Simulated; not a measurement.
Total energies of In(NH2tBu)Me3 (C7H20InN) from the program at PBE0-D4/def2-TZVP, gas phase (1 Eh = 27.2114 eV = 2625.5 kJ/mol). The reference geometry is relaxed at PBE-D4/def2-SVP.

```
                 state   geometry  energy (Eh)
      charge 0 singlet  reference   -523.40717
      charge 1 doublet  reference   -523.10841
free In atom (doublet)          –   -190.11398
 free N atom (quartet)          –    -54.54382
 free C atom (triplet)          –    -37.80537
 free H atom (doublet)          –     -0.50104
```

In the def2 sets In takes a core potential; there is no spin–orbit coupling. Single mean-field runs in def2-TZVP are fitted with def2-universal-jkfit.

Work out the vertical ionisation energy to the doublet.

E(charge 1 doublet) − E(charge 0 singlet) = -523.10841 − (-523.40717) = 0.29876 Eh = 8.13 eV. For comparison, −ε of the highest occupied level is 6.39 eV at this level, 1.74 eV less.

What is the binding energy per atom against free atoms?

Atoms: 1 × (-190.11398) + 1 × (-54.54382) + 7 × (-37.80537) + 20 × (-0.50104) = -519.31619 Eh. Binding: -519.31619 − (-523.40717) = 4.09098 Eh = 111.32 eV, or 3.84 eV for each of 29 atoms (no zero-point energy, no counterpoise term).

Time and hardware: of two timed runs behind this (PBE0-D4/def2-TZVP single point; inputs of 29 atoms), the shorter took 4.9 s of wall time and the longer 9 s, on one NVIDIA H100 GPU, with 2 threads of AMD EPYC 7R13. The hosts and some GPUs were shared, so the times are rough. The program was a development build.
